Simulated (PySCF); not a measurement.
## Computed vibrations of At(CH3)F2

At(CH3)F2 (singlet). PySCF 2.14.0, RKS PBE, At def2-SVP with ECP60, C def2-SVP, H def2-SVP, F def2-SVP; non-relativistic Hamiltonian with scalar-relativistic core potentials where named; density fitting; no spin-orbit coupling. Central differences of gradients.

```xyz
7

At   -0.1524    0.0000    0.0220
C     2.0779    0.0000   -0.3114
H     2.2512    0.0000   -1.4003
H     2.4150    0.9302    0.1767
H     2.4150   -0.9302    0.1767
F    -0.0018    2.1256    0.0047
F    -0.0018   -2.1256    0.0047
```

Run from Python with OMP_NUM_THREADS=2. Where DIIS fails, smearing, a level shift and second-order steps follow.
It took 63 s on 2 threads of Arm Neoverse V1 (shared host).

Question: What are the harmonic wavenumbers and infrared intensities?

Answer: Modes are labelled in Cs; negative numbers are unstable modes, those under 60 cm⁻¹ near the noise; a finer grid moves soft modes by up to 10 cm⁻¹.
```csv
cm⁻¹,km/mol,symmetry
-26,–,a''
138,17.1,a'
143,0.0,a''
158,15.8,a'
473,0.0,a'
493,1.6,a'
511,130.5,a''
820,6.6,a'
825,7.2,a''
1144,11.9,a'
1361,10.3,a'
1379,8.6,a''
3011,0.1,a'
3168,2.2,a'
3173,3.9,a''
```

Question: Is this a minimum?

Answer: Probably not: 1 unstable, though so soft as to be near the noise; the lowest moves the atoms so:
```
At   0.00  0.00  0.00
C    0.00 -0.01  0.00
H    0.00 -0.57  0.00
H   -0.13  0.30 -0.48
H    0.13  0.30  0.48
F    0.00  0.00  0.02
F    0.00  0.00 -0.02
```
